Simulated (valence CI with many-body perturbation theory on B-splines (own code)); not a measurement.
Level structure of Mt CIV

Computed by configuration interaction combined with many-body perturbation theory (CI+MBPT): four valence electrons over a frozen Dirac-Fock core [He], radial functions for each j: 11 s, 11 p, 10 d, 8 f, 5 g, 2 h, with the one-electron correlation potential Σ1, the two-electron term Σ2, the three-electron term Σ3, Breit, model QED; selected CI, second order for the rest, scaled by the run's own slope (own B-spline code, finite nucleus).

No measured spectrum was set against this ion. As an estimate, large intervals hold to a few tenths of a per cent, small ones and those within an open d or f shell to about a per cent. Among the levels kept, up to 1400 cm⁻¹ of a level comes from second order outside the variational space, and about a tenth of that is noise between levels of different J, which matters for small intervals.

Levels 46 to 90 of 136, with energies above the lowest level, (2s^2 2p1/2^2) J=0. "Leading %" is the weight of the configuration and term that name the level; weights of strongly mixed levels are sums over their largest components and can fall short, so below about 35 % the name and the second component can differ from the true leading terms, or belong to a minority configuration. In the jj column 3d3/2^4 stands for four electrons in 3d with j = 3/2. Lifetimes count E1, E2, E3, M1 and M2 decay at the calculated energies, and are blank where another channel may lead or the interval is too uncertain; long ones can be off by a factor of two.

| No. | Configuration | Term | J | E (Ry) | Leading % | Lifetime | g | Second component | Leading jj |
| --- | --- | --- | --- | --- | --- | --- | --- | --- | --- |
| 46 | 2s2p²4s | ⁵P | 1 | 2800.3 | 38 | 771 as | 1.928 | 33 % 2s2p²4s ³S | 2s 2p1/2^2 4s (99 %) |
| 47 | 2s²2p3p | ³D | 2 | 2801.7 | 48 | 12.0 fs | 1.095 | 32 % 2s²2p3p ¹D | 2s^2 2p3/2 3p1/2 (97 %) |
| 48 | 2s²2p3p | ³P | 1 | 2801.9 | 49 | 11.8 fs | 1.413 | 28 % 2s²2p3p ³S | 2s^2 2p3/2 3p1/2 (96 %) |
| 49 | 2s2p²4s | ³P | 0 | 2802.0 | 67 | 807 as |  | 33 % 2s2p²4s ¹S | 2s 2p1/2^2 4s (100 %) |
| 50 | 2s2p²4p | ³P° | 0 | 2804.9 | 55 | 1.28 fs |  | 38 % 2s2p²4p ⁵D° | 2s 2p1/2^2 4p1/2 (100 %) |
| 51 | 2s2p²4p | ³P° | 1 | 2805.0 | 33 | 482 as | 1.265 | 19 % 2s2p²4p ⁵D° | 2s 2p1/2^2 4p1/2 (100 %) |
| 52 | 2s2p²3s | ⁵P | 2 | 2813.6 | 83 | 866 as | 1.671 | 8 % 2s2p²3s ³P | 2s 2p1/2 2p3/2 3s (99 %) |
| 53 | 2s2p²3s | ³D | 3 | 2816.1 | 66 | 767 as | 1.354 | 34 % 2s2p²3s ⁵P | 2s 2p1/2 2p3/2 3s (100 %) |
| 54 | 2s2p²3s | ³P | 1 | 2817.7 | 60 | 387 as | 1.497 | 22 % 2s2p²3s ⁵P | 2s 2p1/2 2p3/2 3s (98 %) |
| 55 | 2s2p²3s | ³D | 2 | 2820.2 | 38 | 401 as | 1.143 | 37 % 2s2p²3s ³P | 2s 2p1/2 2p3/2 3s (99 %) |
| 56 | 2s2p²3p | ⁵P° | 1 | 2825.2 | 39 | 772 as | 1.805 | 30 % 2s2p²3p ⁵D° | 2s 2p1/2 2p3/2 3p1/2 (100 %) |
| 57 | 2s2p²3p | ⁵D° | 2 | 2825.8 | 43 | 451 as | 1.265 | 26 % 2s2p²3p ³D° | 2s 2p1/2 2p3/2 3p1/2 (100 %) |
| 58 | 2s2p²3p | ³D° | 3 | 2827.4 | 32 | 305 as | 1.132 | 29 % 2s2p²3p ³F° | 2s 2p1/2 2p3/2 3p1/2 (100 %) |
| 59 | 2s2p²3s | ³D | 1 | 2828.1 | 50 | 296 as | 0.731 | 43 % 2s2p²3s ¹P | 2s 2p1/2 2p3/2 3s (100 %) |
| 60 | 2s2p²3s | ³P | 0 | 2828.4 | 100 | 287 as |  |  | 2s 2p1/2 2p3/2 3s (100 %) |
| 61 | 2s2p²3s | ¹D | 2 | 2829.7 | 42 | 494 as | 1.142 | 35 % 2s2p²3s ³P | 2s 2p1/2 2p3/2 3s (99 %) |
| 62 | 2s2p²3s | ³P | 1 | 2830.1 | 76 | 531 as | 1.521 | 14 % 2s2p²3s ⁵P | 2s 2p1/2 2p3/2 3s (99 %) |
| 63 | 2s2p²3p | ³P° | 2 | 2835.3 | 44 | 356 as | 1.365 | 15 % 2s2p²3p ¹D° | 2s 2p1/2 2p3/2 3p1/2 (99 %) |
| 64 | 2s2p²3p | ³F° | 2 | 2838.4 | 42 | 393 as | 0.884 | 20 % 2s2p²3p ¹D° | 2s 2p1/2 2p3/2 3p1/2 (100 %) |
| 65 | 2s2p²3p | ³D° | 1 | 2838.5 | 58 | 257 as | 0.848 | 16 % 2s2p²3p ³P° | 2s 2p1/2 2p3/2 3p1/2 (100 %) |
| 66 | 2s2p²3p | ³P° | 0 | 2838.7 | 50 | 241 as |  | 28 % 2s2p²3p ⁵D° | 2s 2p1/2 2p3/2 3p1/2 (100 %) |
| 67 | 2s2p²3p | ¹P° | 1 | 2847.0 | 29 | 303 as | 1.095 | 19 % 2s2p²3p ³D° | 2s 2p1/2 2p3/2 3p1/2 (99 %) |
| 68 | 2s²2p4p | ³P | 1 | 2854.0 | 50 | 4.62 fs | 1.509 | 30 % 2s²2p4p ³S | 2s^2 2p1/2 4p3/2 (100 %) |
| 69 | 2s²2p4p | ³D | 2 | 2854.2 | 50 | 4.51 fs | 1.119 | 33 % 2s²2p4p ¹D | 2s^2 2p1/2 4p3/2 (100 %) |
| 70 | 2s²2p4d | ³F° | 2 | 2857.0 | 75 | 1.06 fs | 0.718 | 20 % 2s²2p4d ¹D° | 2s^2 2p1/2 4d3/2 (100 %) |
| 71 | 2s²2p4d | ³D° | 1 | 2857.8 | 50 | 195 as | 0.841 | 33 % 2s²2p4d ¹P° | 2s^2 2p1/2 4d3/2 (100 %) |
| 72 | 2p³3s | ³P° | 2 | 2868.2 | 49 | 620 as | 1.429 | 22 % 2p³3s ⁵S° | 2p1/2^2 2p3/2 3s (98 %) |
| 73 | 2p³3s | ¹P° | 1 | 2869.4 | 32 | 347 as | 1.081 | 27 % 2p³3s ³D° | 2p1/2^2 2p3/2 3s (98 %) |
| 74 | 2s²2p4d | ³P° | 2 | 2876.1 | 48 | 299 as | 1.290 | 36 % 2s²2p4d ³D° | 2s^2 2p1/2 4d5/2 (100 %) |
| 75 | 2s²2p4d | ³F° | 3 | 2876.2 | 44 | 302 as | 1.074 | 33 % 2s²2p4d ¹F° | 2s^2 2p1/2 4d5/2 (100 %) |
| 76 | 2s²2p4f | ³G | 3 | 2877.4 | 74 | 573 as | 0.787 | 19 % 2s²2p4f ¹F | 2s^2 2p1/2 4f5/2 (100 %) |
| 77 | 2s²2p4f | ³F | 2 | 2877.5 | 44 | 548 as | 0.889 | 33 % 2s²2p4f ¹D | 2s^2 2p1/2 4f5/2 (100 %) |
| 78 | 2p³3p | ³D | 2 | 2878.5 | 26 | 176 as | 1.094 | 20 % 2p³3p ³F | 2p1/2^2 2p3/2 3p1/2 (98 %) |
| 79 | 2p³3p | ³P | 1 | 2878.7 | 33 | 177 as | 1.413 | 19 % 2p³3p ⁵P | 2p1/2^2 2p3/2 3p1/2 (99 %) |
| 80 | 2s²2p4f | ³G | 4 | 2886.0 | 42 | 598 as | 1.051 | 33 % 2s²2p4f ¹G | 2s^2 2p1/2 4f7/2 (100 %) |
| 81 | 2s²2p4f | ³D | 3 | 2886.0 | 54 | 596 as | 1.199 | 30 % 2s²2p4f ³F | 2s^2 2p1/2 4f7/2 (100 %) |
| 82 | 2s2p²4p | ³P° | 2 | 2892.2 | 38 | 4.38 fs | 1.458 | 17 % 2s2p²4p ⁵P° | 2s 2p1/2^2 4p3/2 (100 %) |
| 83 | 2s2p²4p | ³D° | 1 | 2892.7 | 28 | 853 as | 1.168 | 22 % 2s2p²4p ¹P° | 2s 2p1/2^2 4p3/2 (99 %) |
| 84 | 2s2p²4d | ³D | 1 | 2895.2 | 49 | 1.01 fs | 0.501 | 32 % 2s2p²4d ⁵F | 2s 2p1/2^2 4d3/2 (100 %) |
| 85 | 2s2p²4d | ³D | 2 | 2895.3 | 30 | 993 as | 1.061 | 16 % 2s2p²4d ³F | 2s 2p1/2^2 4d3/2 (100 %) |
| 86 | 2s2p²4d | ³D | 3 | 2914.0 | 40 | 308 as | 1.300 | 15 % 2s2p²4d ⁵D | 2s 2p1/2^2 4d5/2 (100 %) |
| 87 | 2s2p²4d | ³D | 2 | 2914.6 | 27 | 301 as | 1.060 | 23 % 2s2p²4d ³F | 2s 2p1/2^2 4d5/2 (100 %) |
| 88 | 2s2p²4f | ³F° | 3 | 2915.2 | 29 | 572 as | 1.014 | 16 % 2s2p²4f ³G° | 2s 2p1/2^2 4f5/2 (100 %) |
| 89 | 2s2p²4f | ³F° | 2 | 2915.4 | 48 | 567 as | 0.662 | 29 % 2s2p²4f ⁵G° | 2s 2p1/2^2 4f5/2 (100 %) |
| 90 | 2s2p²4f | ³F° | 4 | 2923.7 | 41 | 596 as | 1.221 | 16 % 2s2p²4f ⁵D° | 2s 2p1/2^2 4f7/2 (100 %) |

Run time: the run behind this took 1.7 min of wall time on one thread of Arm Neoverse V1. The host was shared with other jobs, which can slow a run.
